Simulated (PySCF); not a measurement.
C₃H₄FN₂S (doublet state).
Geometry (GFN2-xTB, Å), atoms numbered from 1 in this order:
```xyz
11
C3H4FN2S angstrom
F     -1.547   -0.589   -1.604
C     -1.298   -0.639   -0.241
C      0.003   -0.004    0.079
C      1.135   -0.556    0.620
N      2.183    0.254    0.754
S      1.818    1.751    0.224
N      0.186    1.361   -0.150
H     -1.293   -1.695    0.043
H     -2.138   -0.118    0.233
H      1.239   -1.578    0.935
H     -0.283    1.816   -0.919
```

The hyperfine couplings belong to this conformer and change with its torsions.

The species is `FC[C]1C=NSN1` [radical].

Computed, not measured: PySCF 2.14.0, UKS B3LYP, pcH-1 on C F H N S, non-relativistic, mean-field spin-orbit, GIAO. Isolated species at its GFN2-xTB geometry (one conformer only). The geometry wasn't refined by DFT: couplings that depend on bond lengths, twists or pyramidal angles can differ widely from those at the functional's own minimum. Stability of the SCF solution: not tested.

Principal values of hyperfine tensors in MHz (contact, dipolar and spin–orbit terms together), for some of the nuclei:

```tsv
atom	isotope	A1	A2	A3
F1	19F	101.00	101.71	189.28
C4	13C	-45.32	-19.07	-15.59
H11	1H	10.21	18.59	46.30
C3	13C	-4.47	-3.28	78.12
H9	1H	18.81	19.73	26.20
N7	14N	7.62	8.05	46.92
N5	14N	-1.92	-1.39	55.68
S6	33S	-21.61	-18.39	61.87
```

**Question.** Give the isotropic coupling of each nucleus in MHz and in mT (g = 2.0037), and the anisotropic part.

**Answer.** a_iso = (A1 + A2 + A3)/3, Ti = Ai − a_iso; 1 mT corresponds to 28.045 MHz. The tensors hold a spin–orbit part: the run splits a_iso into a_FC + a_SO, and T includes its anisotropic share.

```tsv
atom	a_iso (MHz)	a_FC	a_SO	a_iso (mT)	T1	T2	T3
F1	130.66	130.33	0.33	4.659	-29.66	-28.95	58.61
C4	-26.66	-26.67	0.02	-0.951	-18.66	7.59	11.07
H11	25.03	24.92	0.11	0.893	-14.82	-6.45	21.27
C3	23.46	23.47	-0.01	0.836	-27.92	-26.73	54.66
H9	21.58	21.58	0.00	0.769	-2.77	-1.85	4.62
N7	20.86	20.69	0.17	0.744	-13.24	-12.81	26.05
N5	17.46	17.32	0.14	0.623	-19.38	-18.85	38.23
S6	7.29	8.16	-0.87	0.260	-28.90	-25.68	54.58
```

**Question.** What spin density at the nucleus of S6 lies behind its contact coupling (g_N = 0.42921)?

**Answer.** a_FC = 800.24 MHz bohr³ × g_N × ρ(0)/(2S). With a_FC = 8.16 MHz and 2S = 1, ρ(0) = 0.02375 bohr⁻³.

**Question.** C2 (13C, g_N = 1.40482) isn't in the table. Its spin density at the nucleus is -0.01042 bohr⁻³. What is its contact coupling?

**Answer.** By the same relation, a_FC = -11.72 MHz. Its full tensor has the principal values -13.10, -12.21, -9.89 MHz.

**Question.** Name the largest traceless tensor T of the table and describe it.

**Answer.** F1: -29.7, -29.0, 58.6 MHz (the dipolar term alone has -29.8, -29.1, 58.9), axial, in the ratio −1:−1:+2.

**Question.** In a single crystal, with the field along each principal axis of the tensor of C4 in turn, what first-order splitting does this nucleus give (isotropic g, quadrupole terms neglected)?

**Answer.** 2 lines (I = 1/2), spaced by |A_i|/(g × 13.996): 1.62, 0.68, 0.56 mT along the axes of A1, A2 and A3.

The PySCF run behind this (11 atoms in its input) took 57 s on one thread of Arm Neoverse V2, with a peak memory of 0.87 GiB. The host was shared with other jobs.
